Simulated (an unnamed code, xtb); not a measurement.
One start relaxed at several levels (xtb for GFN2-xTB, else the unnamed code in def2-TZVP; the unnamed code runs unrestricted): [Si(Me)2]+ (intended: bonds 6 C–H, 2 C–Si), reference geometry (rough parent molecule geometry).

```xyz
9

Si     0.3885     0.8253     0.8747
C     -1.3061     0.6840    -0.0365
H     -2.1184     0.6112     0.6858
H     -1.3834    -0.1724    -0.7085
H     -1.4934     1.5820    -0.6241
C      1.3287    -0.6563     0.0796
H      1.5929    -0.4325    -0.9549
H      0.7347    -1.5711     0.0753
H      2.2566    -0.8703     0.6085
```
Charge +1, spin multiplicity 2.

Saddle points are followed down their imaginary modes. Bonds are judged by distance (1.2 times the sum of covalent radii, 1.32 for bridging hydrogen, 1.5 where pieces are held stiffly; atoms across a flat four-ring of two O, N, S or halogen bridges, and doubly bridged s-block atoms, are not joined).

The multiplicity alone is fixed; the levels may sit in different spatial states.

```tsv
level	first stationary point	lowering from it (kcal/mol)	final structure	point group	C–Si bonds (Å)	C–H bonds (Å)	lowest mode (cm⁻¹)	rough cost (core-s, shared machine)
GFN2-xTB	minimum	0.0	same bonds	C1	1.888	1.092 to 1.093	38	-
PBE	probably a shallow saddle point (56i cm⁻¹; another run reaches a lower structure with the same bonds)	0.1	same bonds	C2	1.845	1.097 to 1.108	55	200
PBE0	minimum	0.0	same bonds	C2	1.833	1.090 to 1.101	56	200
```

GFN2-xTB: This xTB method has no spin polarisation; the multiplicity only sets the occupations.
PBE, PBE0: At the end point <S²> = 0.75.
